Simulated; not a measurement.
Reactions of CH₆OSSi (`OC[SiH2]S`).

Computed with an electronic-structure code on PBE0-D4/def2-TZVP structures; ΔE is electronic, products minus reactants. CCSD(T)/CBS adds triple-zeta CCSD(T) − MP2 to the extrapolated MP2 energy (def2 sets, frozen cores). This one scheme is used for every species. Functionals use def2-TZVPP. def2 core potentials past Kr. For Sn, Te outer-core shells are correlated without core-valence functions, which leaves a few kJ/mol of doubt a bond. Each species was taken in one conformer, which may not be the lowest. Close contacts that the SMILES don't draw, and that count in the energies: S···Al 2.50 Å in `N[SiH2][AlH][SiH2]S`.

```csv
reaction,ωB97X-V (eV),CCSD(T)/CBS(def2) (eV)
`OC[SiH2]S` + `CS[SiH3]` → `[SiH3]S[SiH2]S` + `CCO`,-1.03,-1.08
`OC[SiH2]S` + `NC(F)S` → `N[SiH2]CO` + `FC(S)S`,0.30,0.24
`OC[SiH2]S` + H₂Te → `S[SiH2][TeH]` + CH₃OH,-0.69,-0.78
`OC[SiH2]S` + `[NH2][SnH]([F])[Cl]` → `OC[SiH](S)Cl` + `[NH2][SnH2][F]`,-0.11,-0.08
`OC[SiH2]S` + `N[SiH2][AlH][TeH]` → `N[SiH2][AlH][SiH2]S` + `OC[TeH]`,1.27,1.27
`OC[SiH2]S` + `C[SiH2]O` → `C[SiH2]OCO` + `[SiH3]S`,0.28,0.36
```

Largest T1 diagnostic: 0.013, for `[NH2][SnH2][F]`.

Wall-clock times of runs on species here (3 to 13 atoms): PBE0-D4/def2-TZVPP single point (19 runs), 0.25 to 5.5 s each; PBE0-D4/def2-TZVP vibrational analysis (14 runs), 1.5 s to 3.9 min each. They ran on 2 to 4 threads of various AMD EPYC, Arm Neoverse and Intel Xeon processors (where recorded). Some hosts were shared, and the program was a development build.
